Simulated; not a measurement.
Species: Ge20+. Configuration: [Ne] 3s2.

Method: scalar-relativistic Kohn-Sham, PBE, spin-unpolarised, spherical densities, finite nucleus; Fermi nuclear charge, rms radius 4.0742 fm; computed with a radial shooting solver on a logarithmic mesh with Libxc functionals.

Energy parts (eV):
part                       energy
total                  -50809.936
kinetic                 51854.449
electron-nucleus      -110777.418
Hartree                  9592.578
exchange-correlation    -1479.545

Orbitals (lengths in bohr, moments of r in powers of bohr):
orbital  occ.  eigenvalue (eV)      <r>
1s          2        -11802.46  0.04698
2s          2        -2175.448   0.2069
2p          6        -2009.860   0.1804
3s          2        -817.6685   0.5181
3p          0        -765.7830   0.5060
3d          0        -694.9969   0.4559
4s          0        -423.8381   0.9768
4f          0        -361.5369   0.8425

The highest occupied level is 3s at -817.67 eV. Summed over all electrons, <r^2> = 0.9544 bohr^2, which gives a Langevin (diamagnetic) susceptibility term of -0.756 x 10^-6 cm^3/mol.

Run time: the calculation behind this needed 1.7 s on one thread (processor not recorded).
